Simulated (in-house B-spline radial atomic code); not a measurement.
Ionisation energies along the 39-electron series, configuration 1s2 2s2 2p6 3s2 3p6 3d10 4s2 4p6 4d3/2(3), as differences of self-consistent energies. Dirac energy differences include first-order Breit, QED and recoil terms. NIST's values go from ground level to ground level; the uncertainty of those that are theory runs from under 0.1 % in few-electron ions to several per cent in heavy many-electron ones. Computed with an all-electron radial atomic-structure program (B-spline basis): Dirac-Hartree-Fock, jj configuration that fills j = l - 1/2 first, finite nuclei.

A number in brackets counts the electrons of a j subshell.

| ion | configuration after | ionisation energy (eV) | IE/(q+1)² (eV) | -ε less Coulomb ΔSCF (eV) | Breit and QED recoil part (eV) | tabulated value (eV) | tabulated kind | computed minus tabulated (eV) |
| --- | --- | --- | --- | --- | --- | --- | --- | --- |
| U53+ | [Kr] 4d3/2(2) | 3148.8 | 1.0798 | 1.1012 | -2.7298 | 3147 | tabulated theory | 2 |
| Np54+ | [Kr] 4d3/2(2) | 3257.5 | 1.0769 | 1.1055 | -2.8712 | 3255 | tabulated theory | 2 |
| Pu55+ | [Kr] 4d3/2(2) | 3368.1 | 1.074 | 1.1098 | -3.0175 | 3366 | tabulated theory | 2 |
| Am56+ | [Kr] 4d3/2(2) | 3480.6 | 1.0713 | 1.1141 | -3.1686 | 3479 | tabulated theory | 2 |
| Cm57+ | [Kr] 4d3/2(2) | 3595.0 | 1.0687 | 1.1184 | -3.3246 | 3593 | tabulated theory | 2 |
| Bk58+ | [Kr] 4d3/2(2) | 3711.3 | 1.0662 | 1.1226 | -3.4857 | 3709 | tabulated theory | 2 |
| Cf59+ | [Kr] 4d3/2(2) | 3829.6 | 1.0638 | 1.1269 | -3.652 | 3828 | tabulated theory | 2 |
| Es60+ | [Kr] 4d3/2(2) | 3949.7 | 1.0615 | 1.1311 | -3.8236 | 3947 | tabulated theory | 3 |
| Fm61+ | [Kr] 4d3/2(2) | 4071.7 | 1.0592 | 1.1354 | -4.0005 | 4070 | tabulated theory | 2 |
| Md62+ | [Kr] 4d3/2(2) | 4195.7 | 1.0571 | 1.1396 | -4.1829 | 4194 | tabulated theory | 2 |
| No63+ | [Kr] 4d3/2(2) | 4321.6 | 1.0551 | 1.1438 | -4.3707 | 4320 | tabulated theory | 2 |
| Lr64+ | [Kr] 4d3/2(2) | 4449.5 | 1.0531 | 1.1481 | -4.5642 | 4448 | tabulated theory | 1 |
| Rf65+ | [Kr] 4d3/2(2) | 4579.3 | 1.0513 | 1.1523 | -4.7634 | 4580 | tabulated theory | -1 |
| Db66+ | [Kr] 4d3/2(2) | 4711.0 | 1.0495 | 1.1565 | -4.9685 | 4710 | tabulated theory | 1 |
| Sg67+ | [Kr] 4d3/2(2) | 4844.7 | 1.0477 | 1.1608 | -5.1794 | 4840 | tabulated theory | 5 |
| Bh68+ | [Kr] 4d3/2(2) | 4980.4 | 1.0461 | 1.165 | -5.3962 | 4980 | tabulated theory | 0 |
| Hs69+ | [Kr] 4d3/2(2) | 5118.0 | 1.0445 | 1.1693 | -5.6193 | 5110 | tabulated theory | 8 |
| Mt70+ | [Kr] 4d3/2(2) | 5257.6 | 1.043 | 1.1736 | -5.8486 | 5250 | tabulated theory | 8 |
| Ds71+ | [Kr] 4d3/2(2) | 5399.2 | 1.0415 | 1.1778 | -6.0842 | 5400 | tabulated theory | -1 |

Time and hardware: 38 timed runs behind this took 0.32 to 1.1 s of wall time each (median 0.51 s), on one thread (processor not recorded).
